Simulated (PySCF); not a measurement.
Run record: geometry optimisation, `C[SiH2]CB(F)F`.

Method: PBE0-D3(BJ)/def2-SVP geometry optimisation, gas phase (PySCF 2.14.0). Start geometry: GFN2-xTB. The input is one job of a driver script: a line of settings, then coordinates in Å.

Command:
```bash
OMP_NUM_THREADS=1 python probes_run.py task.json out
```

Input:
```
{"job": {"xc": "PBE0", "basis": "def2-SVP", "d3": "d3bj", "grid": 1, "shake": 0.01, "kind": "geom"}, "charge": 0, "multiplicity": 1}
C     -1.750560     0.417510    -0.178790
Si    -0.514570    -0.940890    -0.497000
C      1.147100    -0.464230     0.318180
B      1.750160     0.842540    -0.304540
F      2.492060     0.853420    -1.383370
F      1.384920     2.056460     0.122130
H     -2.722960     0.208800    -0.630250
H     -1.918260     0.603910     0.875230
H     -1.432610     1.393120    -0.580040
H     -0.930290    -2.194940     0.153400
H     -0.315220    -1.156630    -1.923220
H      0.995560    -0.350130     1.400730
H      1.820510    -1.285810     0.172220
```

Task: Give the output.

Result: 
```
step   0  E = -593.84308076  max force = 0.023325
step   1  E = -593.84632973  max force = 0.008173
step   2  E = -593.84682770  max force = 0.001978
step   3  E = -593.84698421  max force = 0.001669
step   4  E = -593.84700873  max force = 0.001017
step   5  E = -593.84701753  max force = 0.001444
step   6  E = -593.84701445  max force = 0.001466
step   7  E = -593.84703193  max force = 0.001334
step   8  E = -593.84704004  max force = 0.000864
step   9  E = -593.84703524  max force = 0.000631
step  10  E = -593.84702919  max force = 0.000350
step  11  E = -593.84702692  max force = 0.000198
optimisation converged
```

Energies in Eh; «max force» is the largest Cartesian gradient component in Eh/bohr.

Task: How much energy does the optimisation release, in kcal/mol?

Result: E(step 0) − E(last step) = 0.003946 Eh, which is 2.5 kcal/mol.

Task: Give the first gradient maximum in eV/Å.

Result: With 1 Eh/bohr = 51.422 eV/Å, 1.199 eV/Å.

In short: final energy -593.84703 Eh after 11 steps; dipole 1.61 D.

On one thread of an Arm Neoverse V2 (shared host), this took 62 s of wall time and 0.51 GiB of memory at its peak.
Labels such as C1 count atoms from 1, the log's own numbers from 0.
